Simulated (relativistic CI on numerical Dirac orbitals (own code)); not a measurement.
**Calculated levels, Cm72+**

Computed by Dirac-Coulomb-Breit CI, orbitals from a KLI potential per configuration, QED by a radiative potential, unscaled Slater integrals (own radial code, finite nucleus).

Configuration list (outside the closed core [Ne]): 3s²3p⁶3d⁶, 3s²3p⁵3d⁷, 3s²3p⁴3d⁸, 3s3p⁶3d⁷, 3p⁶3d⁸, 3s3p⁵3d⁸, 3s²3p⁶3d⁵4s, 3s²3p⁶3d⁵4p, 3s²3p⁴3d⁷4s, 3s²3p⁶3d⁵4d, 3s²3p⁵3d⁶4s, 3s²3p⁶3d⁵4f, 3s²3p⁶3d⁴4s², 3s3p⁶3d⁶4s, 3s²3p⁶3d⁵5s, 3p⁶3d⁷4s. Levels of other configurations are missing.

The lowest level is 3s²3p⁶3d⁶ ³F4, with 43 % of that term; Hund's rules for 3s²3p⁶3d⁶ give ⁵D with J = 4, of which the calculation keeps J, while another term leads.

```tsv
No.	Configuration	Term	J	E (eV)	%	Landé g	jj configuration (%)
1	3s²3p⁶3d⁶	³F	4	0.000	43	1.198	3d5/2^2 (100)
2	3s²3p⁶3d⁶	³P	2	12.270	36	1.212	3d5/2^2 (99)
3	3s²3p⁶3d⁶	³P	0	41.431	59		3d5/2^2 (99)
4	3s²3p⁶3d⁶	⁵D	4	231.410	47	1.175	3d3/2^3 3d5/2^3 (99)
5	3s²3p⁶3d⁶	⁵D	3	231.648	53	1.289	3d3/2^3 3d5/2^3 (99)
6	3s²3p⁶3d⁶	⁵D	1	239.132	40	1.196	3d3/2^3 3d5/2^3 (99)
7	3s²3p⁶3d⁶	³H	6	240.728	63	1.083	3d3/2^3 3d5/2^3 (100)
8	3s²3p⁶3d⁶	³G	5	241.616	63	1.117	3d3/2^3 3d5/2^3 (100)
9	3s²3p⁶3d⁶	³F	2	253.168	46	1.000	3d3/2^3 3d5/2^3 (99)
10	3s²3p⁶3d⁶	³D	3	255.197	35	1.062	3d3/2^3 3d5/2^3 (100)
11	3s²3p⁶3d⁶	³P	0	267.093	53		3d3/2^3 3d5/2^3 (98)
12	3s²3p⁶3d⁶	¹G	4	275.464	50	1.042	3d3/2^3 3d5/2^3 (99)
13	3s²3p⁶3d⁶	³P	1	278.254	75	1.276	3d3/2^3 3d5/2^3 (100)
14	3s²3p⁶3d⁶	³F	3	278.436	59	1.045	3d3/2^3 3d5/2^3 (100)
15	3s²3p⁶3d⁶	¹D	2	278.916	31	1.105	3d3/2^3 3d5/2^3 (99)
16	3s²3p⁶3d⁶	⁵D	2	469.742	66	1.400	3d3/2^2 3d5/2^4 (100)
17	3s²3p⁶3d⁶	⁵D	0	473.285	67		3d3/2^2 3d5/2^4 (100)
18	3s²3p⁶3d⁶	³H	4	476.077	42	1.096	3d3/2^2 3d5/2^4 (100)
19	3s²3p⁶3d⁶	⁵D	3	480.772	38	1.193	3d3/2^2 3d5/2^4 (99)
20	3s²3p⁶3d⁶	³H	5	481.630	63	1.074	3d3/2^2 3d5/2^4 (100)
21	3s²3p⁶3d⁶	¹I	6	484.810	63	1.041	3d3/2^2 3d5/2^4 (100)
22	3s²3p⁶3d⁶	³F	3	492.978	42	0.980	3d3/2^2 3d5/2^4 (100)
23	3s²3p⁶3d⁶	³D	1	494.898	51	0.966	3d3/2^2 3d5/2^4 (99)
24	3s²3p⁶3d⁶	¹G	4	496.395	48	1.025	3d3/2^2 3d5/2^4 (100)
25	3s²3p⁶3d⁶	³F	2	499.669	35	1.039	3d3/2^2 3d5/2^4 (99)
26	3s²3p⁶3d⁶	³F	2	517.177	63	0.894	3d3/2^2 3d5/2^4 (99)
27	3s²3p⁶3d⁶	³F	4	524.146	63	1.145	3d3/2^2 3d5/2^4 (100)
28	3s²3p⁶3d⁶	¹D	2	547.944	71	1.031	3d3/2^2 3d5/2^4 (99)
29	3s²3p⁶3d⁶	¹S	0	574.854	76		3d3/2^2 3d5/2^4 (99)
30	3p⁵3d⁷(4F)	⁵G°	6	691.279	56	1.230	3p3/2^3 3d5/2^3 (99)
```

Energies count from the lowest computed level; ° marks odd parity. Percentages are summed over parent terms; the parents shown are those of the largest component, closed shells are left out there. Filled j subshells are mostly left out of the jj labels.

The mean weight of the leading LS term, summed over parents, in these 30 levels is 53 %, and that of the leading jj configuration (from the same eigenvectors) 99 %, so jj coupling describes them better and the LS labels are nominal.

At this charge energies of transitions that change n are usually good to better than 1 %, and those within a shell (Δn = 0) to a few per cent.

LS names give the leading component of a level, which can be under half, so a name can repeat, a term be missing and a line seem to break the LS rules.

Run time: the calculation behind this took 2.9 s (wall time) on one thread (processor not recorded).
